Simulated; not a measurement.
Species: Te25+. Configuration: [Ar] 3d9 (the NIST ground configuration).

Method: scalar-relativistic Kohn-Sham, LDA (Slater exchange, Perdew-Wang correlation), spin-polarised, spherical densities, point nucleus; open shells are filled with parallel spins first (spin-orbit coupling, left out, can overturn this in heavy ions); computed with a radial shooting solver on a logarithmic mesh with Libxc functionals.

Energy parts (hartree):
part                        energy
total                  -6471.95135
kinetic                 6792.69341
electron-nucleus      -14769.01455
Hartree                 1645.43600
exchange-correlation    -141.06621

Orbitals (lengths in bohr, moments of r in powers of bohr; <r^-3> diverges for s and p1/2):
| orbital | occ. | eigenvalue (hartree) | <r^-3> |
|---|---|---|---|
| 1s up | 1 | -1192.751 | - |
| 1s down | 1 | -1192.748 | - |
| 2s up | 1 | -209.0545 | - |
| 2s down | 1 | -208.9598 | - |
| 2p up | 3 | -191.0609 | 5415 |
| 2p down | 3 | -190.9865 | 5418 |
| 3s up | 1 | -64.08153 | - |
| 3s down | 1 | -63.97688 | - |
| 3p up | 3 | -58.22182 | 1092 |
| 3p down | 3 | -58.11578 | 1089 |
| 3d up | 5 | -49.61278 | 153.5 |
| 3d down | 4 | -49.48826 | 153.3 |

The highest occupied level is 3d down at -1346.6 eV. The density falls to 0.001 e/bohr^3 at r = 0.99 bohr. Summed over all electrons, <r^2> = 1.860 bohr^2, which gives a Langevin (diamagnetic) susceptibility term of -1.47 x 10^-6 cm^3/mol.

Time and hardware: the calculation behind this took 0.13 s of wall time on one thread (processor not recorded).
